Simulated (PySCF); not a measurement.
Constitutional and geometric isomers with formula C3H8Si. Isolated molecules, 0 K electronic values unless said otherwise. One relaxed conformer stands for each flexible species; it need not be the lowest. Strings in code marks are SMILES.

Computed with PBE0-D3(BJ)/def2-TZVP (PySCF 2.14.0). 

A: `C=[Si](C)C`
B: `C/C=[SiH]\C`
C: `C/C=[SiH]/C`
D: `C/C=C\[SiH3]`
E: `C1C[SiH2]C1`
F: `C/C=C/[SiH3]`

Question: Pick the species with the highest HOMO–LUMO gap.

Answer: E (8.27 eV); next is F (7.36 eV).
